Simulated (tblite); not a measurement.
C3H6ClO2Si (doublet state).
Numbering: `[H]/[C:1]=[CH:2]/[O:3][Si@H:4]([Cl:5])[O:6][CH3:7]` (hydrogens: H8 on C1; H9 on C2; H10 on Si4; H11, H12, H13 on C7)

Structure used (GFN2-xTB), in Å, numbered top down from 1:
```
atom  x, y, z in Å
C1     2.9975    0.3622    0.1471
C2     2.1184   -0.5805    0.2588
O3     0.8250   -0.5610   -0.1454
Si4   -0.0569    0.6492   -0.7914
Cl5   -0.1092    2.1741    0.5246
O6    -1.5165    0.0654   -1.1198
C7    -2.5457   -0.4354   -0.3077
H8     4.0168    0.5202    0.3980
H9     2.3444   -1.5553    0.7158
H10    0.3827    1.0622   -2.1037
H11   -3.4114   -0.6095   -0.9467
H12   -2.2419   -1.3741    0.1586
H13   -2.8076    0.2830    0.4718
```

Calculated harmonic vibrations of the isolated species, GFN2-xTB (tblite), most abundant isotopes, no scaling. Errors from tens to a few hundred cm⁻¹ against measured bands are possible. Modes of hydrogen on silicon can be 10 to 20 % off. One conformer, not necessarily the lowest. Open shells enter through the occupations alone, without spin polarisation, and single modes of such species can be off by tens of per cent.

Harmonic wavenumbers (cm⁻¹): 36.1, 41.9, 83.0, 91.0, 127.8, 151.3, 224.2, 249.4, 346.1, 474.5, 494.8, 639.3, 646.1, 683.8, 713.8, 729.8, 738.2, 815.9, 1123.7, 1134.6, 1143.5, 1171.9, 1222.3, 1407.8, 1473.9, 1476.8, 1707.6, 2420.2, 2784.1, 2962.4, 2972.8, 2996.4, 3233.7.

A = 2583, B = 1355, C = 995.5 MHz; mass 136.983 u (most abundant isotopes); point group C1, symmetry number 1; spin multiplicity 2.

Task: Zero-point energy?

Result: ½Σν̃ = 18259 cm⁻¹ = 218.43 kJ/mol.

Task: What is S at 500 K and 1 bar for an ideal gas of classical rigid rotors and harmonic oscillators?

Result: Translation 180.96, rotation 127.42, vibration 204.36, spin (R ln 2) 5.76: S = 518.5 J/(mol K).

Task: And Cp and H(500 K) − H(0)?

Result: Cp = 189.28 J/(mol K), of which vibrations give 156.03 (their classical limit is 33 R = 274.4); H(500 K) − H(0) = 63.10 kJ/mol without the zero-point energy, 46.48 from vibrations.

Task: Blend soft modes into free rotors: weight 1/[1 + (100 cm⁻¹/ν̃)⁴] for the oscillator and the rest for a rotor with moment μB/(μ + B), μ = h/(8π²ν), B = 10⁻⁴⁴ kg m². What vibrational entropy results?

Result: 179.61 J/(mol K) in place of 204.36, which changes −T·S at 500 K by +12.37 kJ/mol.

Task: What must be added to the electronic energy to get the Gibbs energy at 500 K and 1 bar?

Result: ZPE + [H(500 K) − H(0)] − T·S = 218.43 + 63.10 − 259.25 = 22.28 kJ/mol.

Task: How do the functions run with temperature in this model?

Result: 
```
T (K)  S (J/(mol K))  Cp (J/(mol K))  H − H(0) (kJ/mol)  G − H(0) (kJ/mol)  ln q(vib)
  100          311.8            85.4               6.16             -25.02       2.74
  200          380.6           116.3              16.26             -59.85       5.87
  300          433.3           145.1              29.36            -100.62       8.60
  800          617.1           229.5             126.48            -367.16      19.54
 1000          670.2           246.9             174.22            -496.03      23.10
```

q(vib) and H(0) count from the zero-point level.

Hindered rotation and anharmonicity are outside this model. Other conformers, if any are populated, would add a mixing term that is left out. The structure is chiral; the term R ln 2 for an equal mix with its mirror image is left out.

The run took 0.34 s wall on one thread, Arm Neoverse V2 (aarch64), no GPU, on a shared host. This covers the Hessian and the dipole derivatives.
